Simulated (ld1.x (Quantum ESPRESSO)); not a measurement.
Building the RRKJ potential for Ru (Z = 44) (PBE, fully relativistic).

Input for ld1.x (Quantum ESPRESSO) 7.5:

```
&input
   title='Ru', zed=44., rel=2, dft='PBE', iswitch=3,
   config='[Kr] 4d7 5s1 5p0', rel_dist='average',
   nld=5, rlderiv=2.05, eminld=-8.0, emaxld=5.0, deld=0.04
 /
 &inputp
   pseudotype=2, tm=.false., rho0=0.005, lloc=0,
   nlcc=.true.,
   file_pseudopw='Ru.UPF', file_wfcaegen='ae.wfc', file_wfcncgen='nc.wfc', file_beta='beta', file_chi='chi'
 /
3
4P  2  1   6.00   0.00  1.15  1.15  0.0
4D  3  2   7.00   0.00  1.90  1.90  0.0
4S  1  0   2.00   0.00  1.55  1.55  0.0
 &test
   configts(1)='4s2 4p6 4d7 5s1 5p0'
 /
```

Command:

```bash
ld1.x < Ru.in > Ru.out
```

Resulting log (shortened: banner, matrices, multipoles, cross overlaps and the repeated all-electron block are left out):

```
Program LD1 v.7.5
     --------------------------- All-electron run ----------------------------

     Ru
     dirac relativistic calculation

     atomic number is 44.00
     dft =PBE   lsd =0 sic =0 latt =0  beta=0.20 tr2=1.0E-14
     Exchange-correlation= PBE
                           (   1   4   3   4   0   0   0)
     mesh =1233 r(mesh) = 101.06970 a.u. xmin = -7.00 dx = 0.01250
     1 Ry =  13.60569312 eV, c = 137.03599908

     n l j   nl                  e(Ry)          e(Ha)          e(eV)
     Spin orbit split results
     1 0 0.5 1S 1( 2.00)     -1611.5423      -805.7711    -21926.1494
     2 0 0.5 2S 1( 2.00)      -231.6535      -115.8268     -3151.8065
     2 1 0.5 2P 1( 2.00)      -214.0448      -107.0224     -2912.2275
     2 1 1.5 2P 1( 4.00)      -204.4220      -102.2110     -2781.3025
     3 0 0.5 3S 1( 2.00)       -40.7966       -20.3983      -555.0661
     3 1 0.5 3P 1( 2.00)       -33.9664       -16.9832      -462.1366
     3 1 1.5 3P 1( 4.00)       -32.3337       -16.1669      -439.9230
     4 0 0.5 4S 1( 2.00)        -5.6101        -2.8051       -76.3299
     4 1 0.5 4P 1( 2.00)        -3.5804        -1.7902       -48.7133
     4 1 1.5 4P 1( 4.00)        -3.3320        -1.6660       -45.3346
     3 2 1.5 3D 1( 4.00)       -20.2481       -10.1241      -275.4900
     3 2 2.5 3D 1( 6.00)       -19.9301        -9.9650      -271.1624
     4 2 1.5 4D 1( 2.80)        -0.3967        -0.1984        -5.3979
     4 2 2.5 4D 1( 4.20)        -0.3731        -0.1865        -5.0762
     5 0 0.5 5S 1( 1.00)        -0.3116        -0.1558        -4.2397
     5 1 0.5 5P 1( 0.00)        -0.0723        -0.0361        -0.9835
     5 1 1.5 5P 1( 0.00)        -0.0648        -0.0324        -0.8817
     Averaged results
     1 0     1S 1( 2.00)     -1611.5423      -805.7711    -21926.1494
     2 0     2S 1( 2.00)      -231.6535      -115.8268     -3151.8065
     2 1     2P 1( 6.00)      -207.6296      -103.8148     -2824.9442
     3 0     3S 1( 2.00)       -40.7966       -20.3983      -555.0661
     3 1     3P 1( 6.00)       -32.8780       -16.4390      -447.3275
     4 0     4S 1( 2.00)        -5.6101        -2.8051       -76.3299
     4 1     4P 1( 6.00)        -3.4148        -1.7074       -46.4608
     3 2     3D 1(10.00)       -20.0573       -10.0286      -272.8934
     4 2     4D 1( 7.00)        -0.3826        -0.1913        -5.2049
     5 0     5S 1( 1.00)        -0.3116        -0.1558        -4.2397
     5 1     5P 1( 0.00)        -0.0673        -0.0336        -0.9156

     final scf error:  5.0E-15 reached in  26 iterations

     Etot =   -9063.085871 Ry,   -4531.542936 Ha, -123309.565114 eV

     Ekin =    9431.349920 Ry,    4715.674960 Ha,  128320.052744 eV
     Encl =  -21925.106992 Ry,  -10962.553496 Ha, -298306.277426 eV
     Eh   =    3697.973749 Ry,    1848.986875 Ha,   50313.496006 eV
     Exc  =    -267.302548 Ry,    -133.651274 Ha,   -3636.836438 eV

     normalization and overlap integrals

     s(1S/1S) =  1.000000  <r> =   0.0334  <r2> =    0.0015  r(max) =   0.0216
     s(2S/2S) =  1.000000  <r> =   0.1453  <r2> =    0.0250  r(max) =   0.1229
     s(2P/2P) =  1.000000  <r> =   0.1236  <r2> =    0.0188  r(max) =   0.0957
     s(2P/2P) =  1.000000  <r> =   0.1284  <r2> =    0.0201  r(max) =   0.0993
     s(3S/3S) =  1.000000  <r> =   0.4024  <r2> =    0.1855  r(max) =   0.3600
     s(3P/3P) =  1.000000  <r> =   0.3956  <r2> =    0.1822  r(max) =   0.3467
     s(3P/3P) =  1.000000  <r> =   0.4063  <r2> =    0.1920  r(max) =   0.3600
     s(4S/4S) =  1.000000  <r> =   1.0190  <r2> =    1.1775  r(max) =   0.9193
     s(4P/4P) =  1.000000  <r> =   1.1075  <r2> =    1.4077  r(max) =   0.9664
     s(4P/4P) =  1.000000  <r> =   1.1387  <r2> =    1.4888  r(max) =   0.9909
     s(3D/3D) =  1.000000  <r> =   0.3821  <r2> =    0.1749  r(max) =   0.2984
     s(3D/3D) =  1.000000  <r> =   0.3856  <r2> =    0.1780  r(max) =   0.3022
     s(4D/4D) =  1.000000  <r> =   1.6853  <r2> =    3.5641  r(max) =   1.2102
     s(4D/4D) =  1.000000  <r> =   1.7140  <r2> =    3.6972  r(max) =   1.2255
     s(5S/5S) =  1.000000  <r> =   3.3897  <r2> =   13.3312  r(max) =   2.7273
     s(5P/5P) =  1.000000  <r> =   5.1717  <r2> =   32.1536  r(max) =   3.8221
     s(5P/5P) =  1.000000  <r> =   5.3850  <r2> =   34.8652  r(max) =   4.0181

     ------------------------ End of All-electron run ------------------------

     --------------------- Generating NC pseudopotential ---------------------

      Generating local pot.: lloc=0, matching radius rcloc =   1.5500

      Computing core charge for nlcc:

       r > 0.66 : true rho core
       r < 0.66 : rho core = a sin(br)/r    a=  33.55  b=   4.07

      Integrated core pseudo-charge :   7.95

     Fully relativistic calculation: |psi|^2

     Wfc 4P LC norm =  0.99970511 SC norm =  0.00029467 missing  0.00000021

     Wfc 4P LC norm =  0.99971873 SC norm =  0.00028042 missing  0.00000085

     Wfc 4D LC norm =  0.99985506 SC norm =  0.00014490 missing  0.00000004

     Wfc 4D LC norm =  0.99985889 SC norm =  0.00013476 missing  0.00000635

      Wfc   4P  rcut= 1.151  Estimated cut-off energy=      133.57 Ry
      This function has    0 nodes for 0 < r <    1.151

      Wfc   4P  rcut= 1.151  Estimated cut-off energy=      133.20 Ry
      This function has    0 nodes for 0 < r <    1.151

      Wfc   4D  rcut= 1.898  Estimated cut-off energy=       64.97 Ry
      This function has    0 nodes for 0 < r <    1.898

      Wfc   4D  rcut= 1.898  Estimated cut-off energy=       64.93 Ry
      This function has    0 nodes for 0 < r <    1.898

     ------------------- End of pseudopotential generation -------------------

     Computing logarithmic derivative in   2.05871

       Warning: n=3, l=1 expected 1 nodes, found 2
       Setting wfc to zero for this iteration
       (This warning will only be printed once per wavefunction)

     Computing logarithmic derivative in   2.05871
     Computing the partial wave expansion
       no projector for channel:   0
     R is outside the sphere for l=    1 j= 0.50
     R is outside the sphere for l=    1 j= 1.50
     R is outside the sphere for l=    2 j= 1.50
     R is outside the sphere for l=    2 j= 2.50

     ---------------------- Testing the pseudopotential ----------------------

     Ru
     dirac relativistic calculation

     atomic number is 44.00   valence charge is 16.00
     dft =PBE   lsd =0 sic =0 latt =0  beta=0.20 tr2=1.0E-14
     mesh =1233 r(mesh) = 101.06970 xmin = -7.00 dx = 0.01250

     n l  j  nl             e AE (Ry)       e PS (Ry)    De AE-PS (Ry)
     1 0 0.5 4S   1( 2.00)       -5.61015       -5.61015       -0.00000
     2 1 0.5 4P   1( 2.00)       -3.58036       -3.58036       -0.00000
     2 1 1.5 4P   1( 4.00)       -3.33203       -3.33204        0.00001
     3 2 1.5 4D   1( 2.80)       -0.39674       -0.39674       -0.00000
     3 2 2.5 4D   1( 4.20)       -0.37309       -0.37310        0.00000
     2 0 0.5 5S   1( 1.00)       -0.31161       -0.37752        0.06590  !
     3 1 0.5 5P   1( 0.00)       -0.07229       -0.07857        0.00628  !
     3 1 1.5 5P   1( 0.00)       -0.06480       -0.06480        0.00000

     eps = 1.4E-16  iter = 19

     Etot =   -9063.085871 Ry,   -4531.542936 Ha, -123309.565114 eV
     Etotps =  -209.227778 Ry,    -104.613889 Ha,   -2846.688942 eV

     Ekin =      65.318335 Ry,      32.659168 Ha,     888.701228 eV
     Encl =    -388.163859 Ry,    -194.081929 Ha,   -5281.238345 eV
     Ehrt =     161.023422 Ry,      80.511711 Ha,    2190.835260 eV
     Ecxc =     -41.304714 Ry,     -20.652357 Ha,    -561.979263 eV
     (Ecc =     -18.689966 Ry,      -9.344983 Ha,    -254.289937 eV)
     Epseu=      -6.100962 Ry,      -3.050481 Ha,     -83.007822 eV

     ---------------------- End of pseudopotential test ----------------------
```

The potential misses its own reference levels by up to 0.9 eV. ld1.x takes every shell without a wave as core, so the model core holds the 5s electrons as well and exchange and correlation see them twice. This cancels in the reference configuration, but the file is broken for other ones, and its errors say nothing about a proper core correction.

Generation and configuration tests took about 2.4 s on one core of a shared server CPU.
